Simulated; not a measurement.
CdI2(tzH)2 (C4H6CdI2N6), relaxed as a singlet with RKS PBE-D4/def2-SVP, starting from the GFN2-xTB geometry. Force threshold 0.03 eV/Å.

In the def2 sets Cd, I take a core potential; there is no spin–orbit coupling.

Start:

```xyz
19

Cd    0.182    0.257    1.806
I    -1.910    1.671    2.696
I     2.446   -0.932    2.601
N     1.102    1.469   -0.031
C     2.301    1.676   -0.614
C     2.184    2.794   -1.405
N     0.902    3.185   -1.237
N     0.275    2.373   -0.407
H     3.139    1.033   -0.433
H     2.878    3.309   -2.033
H     0.425    3.978   -1.639
N    -1.053   -1.387    0.598
C    -2.339   -1.739    0.390
C    -2.337   -3.019   -0.111
N    -1.029   -3.349   -0.171
N    -0.280   -2.353    0.261
H    -3.151   -1.075    0.609
H    -3.125   -3.677   -0.408
H    -0.609   -4.215   -0.473
```

```tsv
step	energy (eV)	largest force component (eV/Å)	SCF passes
1	-33928.0232	1.907	22
2	-33928.2768	0.643	21
3	-33928.3345	0.317	26
4	-33928.3643	0.258	21
5	-33928.3808	0.148	20
6	-33928.3869	0.063	21
7	-33928.3909	0.088	20
8	-33928.3918	0.270	20
9	-33928.3963	0.108	22
10	-33928.3985	0.033	20
11	-33928.4005	0.092	21
12	-33928.4009	0.117	20
13	-33928.4018	0.043	22
14	-33928.4021	0.008	21
15	-33928.4022	0.008	20
16	-33928.4023	0.022	20
```

Force components are those of the run's own axes.

End:

```xyz
19

Cd    0.2136    0.2647    1.9707
I    -2.0436    1.3398    3.0347
I     2.6741   -0.5597    2.7768
N     0.9165    1.5251    0.0712
C     2.2163    1.8371   -0.2117
C     2.2081    2.6323   -1.3469
N     0.8838    2.7332   -1.6602
N     0.1035    2.0645   -0.8039
H     3.0349    1.4623    0.4166
H     2.9997    3.1136   -1.9286
H     0.4471    3.2440   -2.4323
N    -0.8374   -1.4272    0.6581
C    -2.1580   -1.7662    0.7475
C    -2.3669   -2.8292   -0.1171
N    -1.1363   -3.0445   -0.6660
N    -0.2125   -2.1978   -0.1981
H    -2.8358   -1.2185    1.4151
H    -3.2491   -3.4232   -0.3727
H    -0.8580   -3.7504   -1.3531
```

By distances, no bond broke or formed. The bond that changes most is Cd1–I2, from 2.68 to 2.72 Å (atoms count from 1).

The force fell under the threshold at step 14, but the optimiser went on. No frequencies were taken in this run, so the end may be a saddle point.

It took 87 s on 6 threads of Intel Xeon on a shared host.
